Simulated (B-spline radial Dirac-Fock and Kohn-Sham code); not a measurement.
## Form factor and incoherent scattering function of Te²⁻

System: tellurium as Te²⁻, configuration [Kr] 4d10 5s2 5p6, inside a Watson sphere of charge +2 and radius 2.652 Å (a model of the Madelung potential; inside it an electron's potential energy is lowered by 10.9 eV).

Model: relativistic Hartree-Fock (Dirac-Fock) wave functions, averaged over the configuration. Program: a radial finite-basis atomic code. f₀ is the Fourier transform of the spherical electron density, S the Waller-Hartree incoherent function, and s = sin θ/λ. The electron scattering factor follows from the Mott-Bethe formula f_e = 0.023934 Å⁻¹·(Z − f₀)/s².

```tsv
s (Å⁻¹)	f₀	S	f_e (Å)
0	54.000	0.000	–
0.05	52.300	2.007	-2.876
0.1	48.571	5.334	8.208
0.15	44.757	8.298	7.705
0.2	41.480	10.980	6.294
0.25	38.636	13.258	5.117
0.3	36.065	15.174	4.238
0.35	33.680	16.863	3.579
0.4	31.452	18.423	3.074
0.45	29.382	19.901	2.673
0.5	27.483	21.320	2.347
0.6	24.241	24.010	1.846
0.7	21.721	26.503	1.479
0.8	19.791	28.761	1.205
0.9	18.271	30.741	0.997
1	16.997	32.439	0.838
1.1	15.853	33.891	0.715
1.2	14.772	35.149	0.619
1.4	12.712	37.270	0.480
1.6	10.825	39.053	0.385
1.8	9.214	40.600	0.316
2	7.932	41.953	0.264
2.5	5.983	44.650	0.176
3	5.038	46.624	0.125
3.5	4.387	48.111	0.093
4	3.787	49.251	0.072
5	2.721	50.791	0.047
6	1.986	51.688	0.033
```

f₀ starts at the number of electrons, 54, and has fallen to half at s ≈ 0.51 Å⁻¹. The sum of ⟨r²⟩ over the electrons is 100.8 bohr². For an ion f_e diverges as s goes to zero, because of the net charge.

Values without a named source are computed, but for edge energies of neutral atoms, which are taken from tables.
